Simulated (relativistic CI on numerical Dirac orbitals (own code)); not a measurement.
**Level scheme of No¹⁹⁺**

These numbers are calculated, not measured: Dirac-Coulomb-Breit CI, orbitals from a KLI potential per configuration, QED by a radiative potential, unscaled Slater integrals (own radial code, finite nucleus).

CI space (outside the closed core [Xe] 4f14 5d10): 5f3 6s2, 5f5, 5f4 6s, 5f2 6s2 6p, 5f3 6s 6p, 5f2 6s 6p2, 5f2 6s2 5g, 5f 6s2 6p 6d, 5f2 6s2 6d, 5f2 6s2 7s, 5f 6s2 6p2, 6s2 6p3, 5f 6s 6p3, 6s2 5g 6p2, 6s2 6p2 6d, 6s2 6p2 7s. Double excitations out of closed p, d and f shells are left out; levels of such configurations are missing from the list, as are those of other unlisted configurations, and high levels can miss mixing partners.

The lowest level is 5f3 6s2 4I°_9/2, with 72 % of that term; Hund's rules for 5f3 6s2 give 4I° with J = 9/2, in agreement.

```
No.  Configuration  Term     J  E (cm⁻¹)    %  Next component (%)  Lifetime (s)
  1        5f3 6s2   4I°   9/2       0.0   72              24 2H°              
  2        5f3 6s2   4F°   3/2   20654.3   42              35 2D°              
  3        5f3 6s2   4I°  11/2   23438.2   91               8 2H°      2.29e-03
  4        5f3 6s2   4G°   5/2   34281.1   47              21 2F°      8.67e-02
  5        5f3 6s2   2G°   9/2   36832.3   34              25 2H°      2.74e-03
  6        5f3 6s2   4I°  13/2   39266.8   72              24 2K°      7.79e-03
  7        5f3 6s2   4S°   3/2   42358.3   45              27 4F°      5.54e-03
  8        5f3 6s2   4F°   5/2   43693.3   59              25 4G°      4.80e-03
  9        5f3 6s2   2G°   7/2   45112.7   50              33 4F°      1.36e-02
 10        5f3 6s2   4I°  15/2   51191.3   47              39 2K°      3.04e-02
 11        5f3 6s2   4G°   7/2   53555.0   65              26 4F°      4.01e-03
 12        5f3 6s2   2H°  11/2   60063.5   45              26 2I°      7.33e-03
 13        5f3 6s2   2K°  13/2   61167.8   65              28 4I°      1.37e-03
 14        5f3 6s2   4D°   3/2   62229.8   37              31 2D°      4.08e-03
 15        5f3 6s2   2P°   1/2   62439.9   53              47 4D°      2.89e-03
 16        5f3 6s2   4F°   9/2   62698.5   47              25 2H°      3.94e-03
 17        5f3 6s2   2D°   5/2   63005.4   38              37 4D°      3.23e-03
 18        5f3 6s2   4G°   9/2   70899.5   60              29 2H°      1.69e-03
 19        5f3 6s2   2G°   7/2   71774.2   46              39 4F°      1.66e-03
 20        5f3 6s2   2L°  15/2   72814.2   54              40 4I°      2.44e-03
 21        5f3 6s2   2D°   3/2   75067.8   35              26 4S°      1.69e-03
 22        5f3 6s2   2H°  11/2   75085.8   70              23 2I°      2.72e-03
 23        5f3 6s2   2D°   5/2   81454.6   71              14 4F°      2.11e-03
 24     5f2(3H) 6p   4I°   9/2   83752.6   42              23 2H°              
 25        5f3 6s2   4G°  11/2   86697.8   54              27 2I°      2.67e-03
 26        5f3 6s2   4D°   1/2   86810.6   52              45 2P°      2.81e-03
 27        5f3 6s2   2H°   9/2   88742.2   43   15 5f2 6s2 6p 4I°      2.58e-03
 28        5f3 6s2   4D°   7/2   90102.7   82              10 2F°      3.46e-03
 29        5f3 6s2   2I°  13/2   91041.2   88              10 2K°      3.56e-03
 30        5f3 6s2   2D°   3/2   93357.2   37              34 4D°      1.16e-03
 31        5f3 6s2   2L°  17/2   96080.1  100                          4.09e-03
 32        5f3 6s2   2F°   5/2   97512.0   31              23 4D°      1.16e-03
 33        5f3 6s2   2K°  15/2  100019.1   55              32 2L°      1.13e-03
 34     5f2(3H) 6p   2G°   7/2  100591.3   37              35 4H°      4.27e-03
 35        5f3 6s2   2G°   9/2  100694.9   52              20 2H°      1.27e-03
 36     5f2(3F) 6p   4G°   5/2  103878.7   42      19 5f3 6s2 2F°      1.45e-03
 37        5f3 6s2   2D°   3/2  112575.6   40              24 2P°      1.09e-03
 38        5f3 6s2   2H°  11/2  115354.5   55              21 4G°      1.01e-03
 39     5f2(3F) 6p   2D°   3/2  115357.8   30              26 4F°      2.40e-03
 40        5f3 6s2   2F°   7/2  117544.5   69              13 2G°      1.82e-03
 41        5f3 6s2   2G°   7/2  119254.6   55              17 2F°      2.60e-03
 42        5f3 6s2   2G°   9/2  119674.8   46   14 5f2 6s2 6p 4H°      2.05e-03
 43     5f2(3H) 6p   4I°  11/2  120977.3   50              17 2I°      8.62e-04
 44        5f3 6s2   2G°   9/2  122052.8   28   18 5f2 6s2 6p 2G°      2.41e-03
 45        5f3 6s2   2D°   5/2  122232.7   43              15 4D°      1.11e-03
```

Energies count from the lowest computed level; ° marks odd parity; lifetimes are radiative, by E1, M1, E2, M2, E3 decay to levels of this space only; some are left blank where a channel outside the calculation adds to the decay or the decay crosses a small, uncertain gap. Percentages are summed over parent terms; the parents shown are those of the largest component, closed shells are left out there.

The mean weight of the leading LS term, summed over parents, in these 45 levels is 53 %, and that of the leading jj configuration (from the same eigenvectors) 76 %, so jj coupling describes them better and the LS labels are nominal.

At this charge transitions that keep the count of f electrons are usually good to a few per cent. Terms inside the open d or f shell come out 10 to 20 % too wide with unscaled integrals. Levels that differ in their count of f electrons can be misplaced by several ten thousand cm⁻¹, since the correlation energy of f electrons is missing or only estimated; rates across such gaps can be off by orders of magnitude.

LS names give the leading component of a level, which can be under half, so a name can repeat, a term be missing and a line seem to break the LS rules.

Cost: the run behind this needed 1.6 s on one thread of Intel Xeon 6975P-C (Granite Rapids). The host was shared with other jobs.
